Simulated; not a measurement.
Reactions of `OC[O][SnH3]`.

Gas-phase electronic energies from the program, PBE0-D4/def2-TZVP geometries. CCSD(T)/CBS is the MP2 limit (def2-TZVPP, def2-QZVPP) plus CCSD(T) − MP2 in def2-TZVPP, frozen cores. This one scheme is used for every species. Elements past krypton have def2 core potentials. For As, Sn outer-core shells are correlated without core-valence functions, which leaves a few kJ/mol of doubt a bond. Scalar relativity is left out up to krypton. Each species was taken in one conformer, which may not be the lowest.

(1) Order these by ΔE at CCSD(T)/CBS, lowest first. (Best estimate.)
A. `OC[O][SnH3]` + `O=C[SiH2]Cl` → `Cl[SiH2][SnH3]` + `O=COCO`
B. `OC[O][SnH3]` + `C=C[SiH2]CN` → `C=C[SiH2][SnH3]` + `NCOCO`
C. `OC[O][SnH3]` + `[AlH2][SiH3]` → `[SiH3][AlH][SnH3]` + `OCO`
D. `OC[O][SnH3]` + `CCOC` → `CC[O][SnH3]` + `COCO`
E. `OC[O][SnH3]` + `BCBN` → `N[BH][SnH3]` + `BCOCO`
F. `OC[O][SnH3]` + CH₃NH₂ → `C[NH][SnH3]` + `OCO`
G. `OC[O][SnH3]` + `OCS` → `SC[O][SnH3]` + `OCO`
H. `OC[O][SnH3]` + arsine → `OC[AsH2]` + `[OH][SnH3]`

Largest T1 diagnostic: 0.015, for `O=COCO`.

## Answers

(1) A (-77.0 kJ/mol), C (-43.3 kJ/mol), G (-30.4 kJ/mol), H (-13.1 kJ/mol), D (-4.6 kJ/mol), F (+19.1 kJ/mol), B (+27.8 kJ/mol), E (+113.7 kJ/mol).

Wall times of runs on species here (4 to 14 atoms): PBE0-D4/def2-TZVPP single point (23 runs), 0.35 to 6 s each; PBE0-D4/def2-TZVP vibrational analysis (16 runs), 4.7 s to 6.5 min each. They ran on 2 to 4 threads of various AMD EPYC, Arm Neoverse and Intel Xeon processors (where recorded). Some hosts were shared, and the program was a development build.
